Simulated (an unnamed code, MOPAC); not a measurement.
Molecule: KCl, charge 0, multiplicity 1. SMILES: [Cl-].[K+]

Atoms: K1, Cl2. Bonds: K1-Cl2.

Bond lengths (Å) and angles (degrees) optimised at AM1 with MOPAC; MNDO with MOPAC; HF/STO-3G with the unnamed code; HF/6-31G* with LANL2DZ past Ar with the unnamed code; PBE/6-31G* with LANL2DZ past Ar with the unnamed code; MP2/6-31G* with LANL2DZ past Ar with the unnamed code, each started from the B3LYP-D3(BJ)/def2-TZVP structure (unnamed code) of the last column, so a symmetry of the start is kept, and a level's structure may be a saddle point where no wavenumbers were computed. Functionals hold no dispersion term unless named; 6-31G* is Cartesian.

```csv
coordinate,AM1,MNDO,HF/STO-3G,HF/6-31G* with LANL2DZ past Ar,PBE/6-31G* with LANL2DZ past Ar,MP2/6-31G* with LANL2DZ past Ar,B3LYP-D3(BJ)/def2-TZVP
K1-Cl2,2.856,2.997,2.673,2.823,2.786,2.828,2.701
```

Mean signed difference of all bond lengths from B3LYP-D3(BJ)/def2-TZVP: AM1 0.154 Å, MNDO 0.296 Å, HF/STO-3G -0.028 Å, HF/6-31G* with LANL2DZ past Ar 0.122 Å, PBE/6-31G* with LANL2DZ past Ar 0.084 Å, MP2/6-31G* with LANL2DZ past Ar 0.126 Å.
